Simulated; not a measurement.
Program: an electronic-structure code.

input.yaml

```yaml
crystal:
  periodic: [false, false, false]
  atoms:
    - { symbol: Si, position_ang: [-0.038009, 0.048103, -0.047149] }
    - { symbol: Cl, position_ang: [0.196875, -0.147529, 2.038709] }
    - { symbol: "N", position_ang: [1.545144, 0.098441, -0.635466] }
    - { symbol: H, position_ang: [2.3539, -0.193657, -0.133569] }
    - { symbol: H, position_ang: [1.677867, 0.168028, -1.624889] }
    - { symbol: "N", position_ang: [-0.889512, 1.396568, -0.59969] }
    - { symbol: H, position_ang: [-1.885094, 1.369042, -0.677512] }
    - { symbol: H, position_ang: [-0.533604, 2.327939, -0.571389] }
    - { symbol: O, position_ang: [-0.939144, -1.264353, -0.493474] }
    - { symbol: H, position_ang: [-0.951719, -2.008269, 0.092613] }
magnetization:
  spin_polarized: true
  initial_magnetization: 1
basis:
  gaussian: { orbitals: def2-SVP }
hamiltonian:
  xc: hf
md:
  timestep: 2.0
  n_steps: 25
  ensemble: nvt_langevin
  temperature: 100.0
  initial_velocities: maxwell_boltzmann
  seed: 200158
  friction: 0.001
```

Launched with:

```bash
$ dft run input.yaml --threads 1 --pin off --max-ram 2048MiB --backend cpu --events-out ev --progress --plain --runs-dir out
```

Problem. What does the program answer?

Solution. The program refused the input.

```
Error: a molecule whose nuclei and cores have a total charge of 58 cannot have a net charge of 0 together with 1 unpaired electrons
```

The run behind this (10 atoms in its input) lasted 0.02 s of wall time on one thread of Arm Neoverse V2. The host was shared, so the time is rough. The program was a development build.
